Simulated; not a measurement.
No IV, 99 electrons, occupied as [Rn] 5f13 (the NIST ground configuration). Calculated with a radial shooting solver on a logarithmic mesh with Libxc functionals: scalar-relativistic Kohn-Sham, PBEsol, spin-polarised, spherical densities, finite nucleus; open shells are filled with parallel spins first (spin-orbit coupling, left out, can overturn this in heavy ions); Fermi nuclear charge, rms radius 5.9 fm (estimated from 0.836 A^(1/3) + 0.57 fm).

Normalised radial functions P(r) = r R(r), r in bohr:

r	5d down	6p up	5f up
0.00183	0.0002	0.0087	0.0000
0.002441	0.0005	0.0136	0.0000
0.003281	0.0011	0.0212	0.0000
0.004377	0.0022	0.0323	0.0000
0.005884	0.0048	0.0490	0.0000
0.007848	0.0100	0.0718	0.0001
0.01055	0.0208	0.1025	0.0003
0.01407	0.0414	0.1373	0.0009
0.01892	0.0811	0.1706	0.0026
0.02524	0.1486	0.1849	0.0067
0.03366	0.2539	0.1580	0.0170
0.04525	0.3979	0.0645	0.0414
0.06036	0.5325	-0.0844	0.0914
0.08115	0.5639	-0.2263	0.1864
0.1082	0.3590	-0.2273	0.3285
0.1455	-0.1343	-0.0074	0.4942
0.1941	-0.6593	0.2811	0.5800
0.2609	-0.7530	0.3046	0.4496
0.348	-0.1277	-0.0795	0.0423
0.4642	0.8371	-0.4779	-0.5224
0.6241	1.3831	-0.3326	-0.9750
0.8323	1.1643	0.3112	-1.0760
1.119	0.6016	0.8735	-0.8756
1.493	0.2018	0.9329	-0.5722
2.007	0.0391	0.6140	-0.2984
2.676	0.0042	0.2644	-0.1240
3.598	0.0002	0.0670	-0.0363
4.799	0.0000	0.0093	-0.0069

5d down: eigenvalue -178.04 eV, 2 radial nodes at r = 0.136, 0.362 bohr, <r> = 0.715 bohr, 90 % of the charge inside 1.04 bohr. 6p up: eigenvalue -54.898 eV, 4 radial nodes at r = 0.0517, 0.147, 0.332, 0.733 bohr, <r> = 1.50 bohr, 90 % of the charge inside 2.16 bohr. 5f up: eigenvalue -37.027 eV, 1 radial node at r = 0.356 bohr, <r> = 1.00 bohr, 90 % of the charge inside 1.59 bohr.

Run time: the run behind this needed 0.58 s of wall time on one thread (processor not recorded).
